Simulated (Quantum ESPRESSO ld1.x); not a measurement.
Values are calculated unless marked as measured or tabulated.
Po72+, 12 electrons, occupied as [Ne] 3s2 (the NIST ground configuration). Code: ld1.x of Quantum ESPRESSO 7.5. Model: non-relativistic Kohn-Sham, LDA (Slater exchange, VWN5 correlation), spin-polarised, spherical densities, point nucleus; relativity is left out, which matters for an element this heavy.

Radial electron density D(r) = 4 pi r^2 rho(r):

r (bohr)  D(r) (e/bohr)
0.001029          4.779
0.001278          7.061
0.001586          10.33
0.001968          14.92
0.002442          21.22
0.003031          29.61
0.003762          40.34
0.004706          53.90
0.005841          68.67
0.00725           83.67
0.008997          96.58
0.01117           104.6
0.01386           105.7
0.0172            100.0
0.02135           91.88
0.02649           88.64
0.03315           96.90
0.04114           113.8
0.05106           125.9
0.06337           117.2
0.07864           85.15
0.09761           47.62
0.1211            25.35
0.1503            19.15
0.1866            15.01
0.2334            7.334
0.2897            1.947
0.3596           0.2447
0.4463          0.01259
0.5539        0.0002191

D(r) has 2 maxima, at r = 0.0128, 0.0527 bohr, and minima at 0.0257 bohr, inside which lie 2.07 electrons.

Run time: the run behind this took 0.59 s of wall time on one thread (processor not recorded).
